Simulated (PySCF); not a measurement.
The aim was a calculation of C2H9GaN, doublet, geometry from GFN2-xTB (such geometries of metal compounds can be far from the true shape) (the spin is typed, not shown lowest) with M06/STO-3G in PySCF.

PySCF was given this input:
```python
from pyscf import gto, scf, dft

mol = gto.Mole()
mol.atom = '''
    Ga    0.355652    0.125675    0.458490
    C     1.057252    1.028231   -1.367268
    H     1.881702    0.474578   -1.820714
    H     1.402197    2.046522   -1.178389
    H     0.235676    1.079717   -2.085913
    C    -1.707799    0.525046    0.931879
    H    -2.196294   -0.323234    1.415391
    H    -2.247498    0.759459    0.010960
    H    -1.792891    1.385373    1.598212
    N    -0.396543   -1.793939   -0.883601
    H    -1.128874   -1.352949   -1.431240
    H    -0.805480   -2.584367   -0.395890
    H     0.305348   -2.143112   -1.528061
'''
mol.basis = 'sto-3g'
mol.charge = 0
mol.spin = 1
mol.verbose = 3
mol.build()

mf = dft.UKS(mol)
mf0 = mf
mf = mf0.density_fit(auxbasis='def2-universal-jkfit')
mf0.xc = 'm06'
mf.kernel()
```

Output, abridged:

```
SCF not converged.
SCF energy = -2032.40862908236 after 50 cycles  <S^2> = 0.75165456  2S+1 = 2.0016539
```

Problem. Find the mistake and give the fix.

Solution. xc was set on the first object after density_fit() had made a second one, so the second ran with PySCF's default functional (LDA,VWN), not M06. That LDA run doesn't converge: `SCF not converged.`. Mend: set xc on the object that is run, either ahead of density_fit() or, as here, with density fitting dropped.
```diff
 mf = dft.UKS(mol)
-mf0 = mf
-mf = mf0.density_fit(auxbasis='def2-universal-jkfit')
-mf0.xc = 'm06'
+mf.xc = 'm06'
 mf.kernel()
```
The mended run (M06, no density fitting) converges to -2036.71740 Eh.
